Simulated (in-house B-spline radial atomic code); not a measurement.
Spin-orbit splittings of orbital energies (j = l + 1/2 less j = l - 1/2) and ratios of mean radii (lower j over upper j) along the 65-electron series, configuration [Kr] 4d10 4f14 5s2 5p3. Computed with a B-spline radial code for spherical atoms: Dirac-Hartree-Fock, average of the configuration, finite nuclei.

For ions that NIST doesn't list, the configuration is carried over from the isoelectronic series.

```json
{"ion": "Cm31+", "Z": "96", "splitting of 3d (eV)": "220.26", "radius ratio of 3d": "0.95808", "splitting of 5p (eV)": "94.026", "radius ratio of 5p": "0.91684", "splitting of 4p (eV)": "306.68", "radius ratio of 4p": "0.89461"}
{"ion": "Bk32+", "Z": "97", "splitting of 3d (eV)": "231.23", "radius ratio of 3d": "0.95716", "splitting of 5p (eV)": "101.07", "radius ratio of 5p": "0.915", "splitting of 4p (eV)": "325.96", "radius ratio of 4p": "0.89219"}
{"ion": "Cf33+", "Z": "98", "splitting of 3d (eV)": "242.61", "radius ratio of 3d": "0.95623", "splitting of 5p (eV)": "108.54", "radius ratio of 5p": "0.91311", "splitting of 4p (eV)": "346.29", "radius ratio of 4p": "0.8897"}
{"ion": "Es34+", "Z": "99", "splitting of 3d (eV)": "254.42", "radius ratio of 3d": "0.95529", "splitting of 5p (eV)": "116.45", "radius ratio of 5p": "0.91116", "splitting of 4p (eV)": "367.74", "radius ratio of 4p": "0.88715"}
{"ion": "Fm35+", "Z": "100", "splitting of 3d (eV)": "?", "radius ratio of 3d": "?", "splitting of 5p (eV)": "?", "radius ratio of 5p": "?", "splitting of 4p (eV)": "?", "radius ratio of 4p": "?"}
{"ion": "Md36+", "Z": "101", "splitting of 3d (eV)": "?", "radius ratio of 3d": "?", "splitting of 5p (eV)": "?", "radius ratio of 5p": "?", "splitting of 4p (eV)": "?", "radius ratio of 4p": "?"}
{"ion": "No37+", "Z": "102", "splitting of 3d (eV)": "292.52", "radius ratio of 3d": "0.95242", "splitting of 5p (eV)": "143.1", "radius ratio of 5p": "0.90495", "splitting of 4p (eV)": "439.44", "radius ratio of 4p": "0.8791"}
{"ion": "Lr38+", "Z": "103", "splitting of 3d (eV)": "306.16", "radius ratio of 3d": "0.95143", "splitting of 5p (eV)": "153.04", "radius ratio of 5p": "0.90276", "splitting of 4p (eV)": "466", "radius ratio of 4p": "0.87627"}
{"ion": "Rf39+", "Z": "104", "splitting of 3d (eV)": "320.28", "radius ratio of 3d": "0.95044", "splitting of 5p (eV)": "163.56", "radius ratio of 5p": "0.9005", "splitting of 4p (eV)": "494.02", "radius ratio of 4p": "0.87337"}
```

(1) Fill in the row of Fm35+.

(2) Fill in the row of Md36+.

(3) With what power of Z does the column «splitting of 3d (eV)» change over this range?

Results:

(1) splitting of 3d (eV): 266.66; radius ratio of 3d: 0.95435; splitting of 5p (eV): 124.83; radius ratio of 5p: 0.90915; splitting of 4p (eV): 390.38; radius ratio of 4p: 0.88454.

(2) splitting of 3d (eV): 279.36; radius ratio of 3d: 0.95339; splitting of 5p (eV): 133.7; radius ratio of 5p: 0.90708; splitting of 4p (eV): 414.25; radius ratio of 4p: 0.88185.

(3) A fit of the logarithm of its size against log Z from Z = 96 to 104 has slope 4.68. An unscreened hydrogenic electron would give 4 at low Z; screening makes the apparent power larger near the neutral end, and relativity raises it again at high Z.

Run times: 9 timed runs behind this took 0.84 to 1.8 s of wall time each (median 1.1 s), on one thread (processor not recorded).
